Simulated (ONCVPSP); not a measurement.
Scattering properties, ONCV potential for Cf

```json
{
  "Element": "californium",
  "Generator": "ONCVPSP 4.0.1",
  "Type": "optimised norm-conserving Vanderbilt (ONCV)",
  "Functional": "LDA (Perdew-Wang 92)",
  "Relativity": "scalar-relativistic",
  "Frozen core": "[Xe] 4f14 5d10",
  "Valence charge": "20",
  "Reference configuration": "5f9 6s2 6p6 6d1 7s2",
  "Partial waves": "6s+7s: rc 2.25 bohr, ncon 5, nbas 9, qcut 6.6 1/bohr, 2 projectors; 6p: rc 1.55 bohr, ncon 4, nbas 7, qcut 4.3 1/bohr, 2 projectors, debl 0.6 Ha; 6d: rc 3.50 bohr, ncon 5, nbas 9, qcut 4.8 1/bohr, 2 projectors, debl 1 Ha; 5f: rc 1.60 bohr, ncon 3, nbas 8, qcut 12.2 1/bohr, 1 projector",
  "Local potential": "polynomial inside 1.55 bohr (lpopt 3, dvloc0 3 Ha)",
  "Core correction": "Teter function fitted to the true core (icmod 2), fcfact 0.65"
}
```

In the p channel the program set the typed energies aside and used -1.002, 0.250 Ha.

The phase is arctan(r·R′/R) of the radial function R(r), unwrapped; energies in Ha, scanned from -4 to 5 Ha. A pole is an energy at which the radial function vanishes at the test radius. The pseudo phase is shifted by a multiple of π to meet the all-electron one at the reference energy, and phase errors are pseudo minus all-electron; the curves can meet again beyond the range given. Levels narrower than the energy grid can be missing from the lists of poles.

```tsv
channel	radius (bohr)	reference energy (Ha)	poles, all-electron	poles, pseudo	unbroken range about the reference energy with phases within 0.05 rad	phase error 1 Ha above the reference energy (rad)
s	2.28	-0.18	-2.08, 3.17	-2.08, 3.15	the whole range	-0.000
p	1.57	-1.00	2.22	2.21	the whole range	-0.000
d	3.55	-0.07	0.14, 1.98, 4.97	0.14, 1.98, 4.72	below 3.0	+0.000
f	1.62	-0.31	0.32	0.34	below 1.5	+0.018
```

Phases in the p channel:

```tsv
E (Ha)	all-electron	pseudo
-3.98	1.105	1.103
-3.50	1.010	1.008
-3.02	0.856	0.854
-2.54	0.582	0.580
-2.06	0.091	0.090
-1.58	-0.519	-0.520
-1.10	-0.941	-0.941
-0.62	-1.173	-1.173
-0.14	-1.307	-1.307
0.34	-1.395	-1.395
0.82	-1.456	-1.456
1.30	-1.503	-1.503
1.78	-1.541	-1.541
2.26	-1.573	-1.574
2.74	-1.603	-1.605
3.22	-1.631	-1.634
3.70	-1.660	-1.666
4.18	-1.691	-1.701
4.66	-1.726	-1.744
```

The ONCVPSP run behind this took 5.9 s of wall time on one thread (processor not recorded).
